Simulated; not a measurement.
Stepwise reaction of `CO[SiH2]Cl` with hydrogen chloride, as a gas-phase model of exchange steps in deposition or etching. ΔE in kJ/mol; ΔG adds harmonic PBE0-D4 terms to CCSD(T)/CBS, at 1 bar.

Calculated with an electronic-structure code (gas phase, PBE0-D4/def2-TZVP geometries, no zero-point term in ΔE). CCSD(T)/CBS is the MP2 limit (def2-TZVPP, def2-QZVPP) plus CCSD(T) − MP2 in def2-TZVPP, frozen cores. This one scheme is used for every species. Functionals use def2-TZVPP. B3LYP here is the variant with VWN-RPA as its local correlation; programs differ in this. One conformer a species, not always the lowest.

```json
{"step": "1", "reaction": "`CO[SiH2]Cl` + HCl → `CO[SiH](Cl)Cl` + H₂", "PBE-D4": "-90.2", "B3LYP-D4": "-88.5", "ωB97M-V": "-90.5", "CCSD(T)/CBS": "-88.9", "ΔG(500 K)": "-81.8"}
```

(1) Give the row of step 2, `CO[SiH](Cl)Cl` + HCl → `CO[Si](Cl)(Cl)Cl` + H₂. (Estimate.)

(2) By hand: ΔE of the 2 steps together at CCSD(T)/CBS.

## Answers

(1) The program gave:
| step | reaction | PBE-D4 | B3LYP-D4 | ωB97M-V | CCSD(T)/CBS | ΔG(500 K) |
| --- | --- | --- | --- | --- | --- | --- |
| 2 | `CO[SiH](Cl)Cl` + HCl → `CO[Si](Cl)(Cl)Cl` + H₂ | -74.4 | -72.7 | -74.8 | -73.0 | -66.3 |

(2) (-88.9) + (-73.0) = -161.9 kJ/mol, or -81.0 kJ/mol a step.

In ΔE each step is higher than the one before. All are downhill at CCSD(T)/CBS. ΔG lies between -81.8 and -66.3 kJ/mol a step. PBE-D4 differs from CCSD(T)/CBS by -1.4 to -1.3 kJ/mol a step. Isolated molecules leave out the surface, adducts and barriers. Largest T1 diagnostic: 0.010.

Wall-clock times of runs on species here (2 to 9 atoms): CCSD(T)/def2-QZVPP single point (2 runs), 0.15 to 0.95 s each on 2 threads; B3LYP-D4/def2-TZVPP single point (5 runs), 0.1 to 7.5 s each on 2 to 4 threads; MP2/def2-QZVPP single point (3 runs), 18 to 27 s each on 2 to 4 threads; PBE0-D4/def2-TZVP vibrational analysis (5 runs), 0.15 s to 3.6 min each on 2 to 4 threads. The processor was Arm Neoverse V1 (where recorded). Some hosts were shared with other jobs. The program was a development build.
